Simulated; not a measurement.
Problem. The mean radii <r> (bohr) of the occupied orbitals of an atom or ion are listed with their occupations. Method: scalar-relativistic Kohn-Sham, SOGGA, spin-unpolarised, spherical densities, point nucleus; computed with a radial shooting solver on a logarithmic mesh with Libxc functionals.

orbital  occ.      <r>
1s          2  0.01100
2s          2  0.04619
2p          6  0.04521
3s          2   0.1199
3p          6   0.1279
3d         10   0.1173
4s          2   0.2567
4p          6   0.2836
4d         10   0.2928
4f         14   0.2806
5s          2   0.5139
5p          6   0.5888
5d         10   0.6725
6s          2    1.086
6p          6    1.332
5f         13   0.8665

Name the element and its charge.

Solution. Z = 105, dubnium, charge +6: Db6+ in [Rn] 5f13. The 1s radius gives Z: for a bare nucleus <r> = (2 gamma + 1)/(2Z) with gamma = sqrt(1 - (Z/c)^2), 0.01088 bohr for Z = 105, and screening makes it slightly larger (0.01100 here). The occupations add up to 99, and the charge is Z minus that.

Time and hardware: the calculation behind this needed 0.2 s (wall time) on one thread (processor not recorded).
